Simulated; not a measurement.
Results of a calculation; reference values are marked as such.
Species: Cm I. Configuration: [Rn] 5f7 6d1 7s2.

Code: a radial shooting solver on a logarithmic mesh with Libxc functionals. Model: Dirac Kohn-Sham, PBEsol, spin-unpolarised, spherical densities, finite nucleus; open shells are shared between the two j in proportion to 2j + 1; Fermi nuclear charge, rms radius 5.8153 fm.

Energy parts (eV):
part                       energy
total                  -852583.60
kinetic                1067925.87
electron-nucleus      -2222454.01
Hartree                 315837.17
exchange-correlation    -13892.64

Orbitals (lengths in bohr, moments of r in powers of bohr):
1s1/2: occ. 2; eigenvalue (eV) -128321.7; <r^2> 0.0002320
2s1/2: occ. 2; eigenvalue (eV) -24365.48; <r^2> 0.003392
2p1/2: occ. 2; eigenvalue (eV) -23562.21; <r^2> 0.002310
2p3/2: occ. 4; eigenvalue (eV) -18825.62; <r^2> 0.003469
3s1/2: occ. 2; eigenvalue (eV) -6237.218; <r^2> 0.02197
3p1/2: occ. 2; eigenvalue (eV) -5863.741; <r^2> 0.01962
3p3/2: occ. 4; eigenvalue (eV) -4760.291; <r^2> 0.02569
3d3/2: occ. 4; eigenvalue (eV) -4165.394; <r^2> 0.01916
3d5/2: occ. 6; eigenvalue (eV) -3946.963; <r^2> 0.02076
4s1/2: occ. 2; eigenvalue (eV) -1630.599; <r^2> 0.1010
4p1/2: occ. 2; eigenvalue (eV) -1458.686; <r^2> 0.1000
4p3/2: occ. 4; eigenvalue (eV) -1164.731; <r^2> 0.1266
4d3/2: occ. 4; eigenvalue (eV) -890.5085; <r^2> 0.1245
4d5/2: occ. 6; eigenvalue (eV) -837.2291; <r^2> 0.1328
4f5/2: occ. 6; eigenvalue (eV) -476.0449; <r^2> 0.1232
4f7/2: occ. 8; eigenvalue (eV) -461.6575; <r^2> 0.1271
5s1/2: occ. 2; eigenvalue (eV) -371.5130; <r^2> 0.4217
5p1/2: occ. 2; eigenvalue (eV) -302.2677; <r^2> 0.4530
5p3/2: occ. 4; eigenvalue (eV) -228.8799; <r^2> 0.5735
5d3/2: occ. 4; eigenvalue (eV) -126.9557; <r^2> 0.7078
5d5/2: occ. 6; eigenvalue (eV) -115.9893; <r^2> 0.7583
5f5/2: occ. 3; eigenvalue (eV) -7.4514; <r^2> 1.822
5f7/2: occ. 4; eigenvalue (eV) -6.0551; <r^2> 1.965
6s1/2: occ. 2; eigenvalue (eV) -55.6119; <r^2> 2.031
6p1/2: occ. 2; eigenvalue (eV) -35.0751; <r^2> 2.537
6p3/2: occ. 4; eigenvalue (eV) -23.1836; <r^2> 3.491
6d3/2: occ. 0.4; eigenvalue (eV) -2.4154; <r^2> 11.14
6d5/2: occ. 0.6; eigenvalue (eV) -1.8388; <r^2> 13.37
7s1/2: occ. 2; eigenvalue (eV) -4.5560; <r^2> 16.50

The highest occupied level is 6d5/2 at -1.839 eV. Summed over all electrons, <r^2> = 97.69 bohr^2, which gives a Langevin (diamagnetic) susceptibility term of -77.4 x 10^-6 cm^3/mol. The electron density at the nucleus is 8.659e+06 e/bohr^3.

The run behind this took 0.29 s of wall time on one thread (processor not recorded).
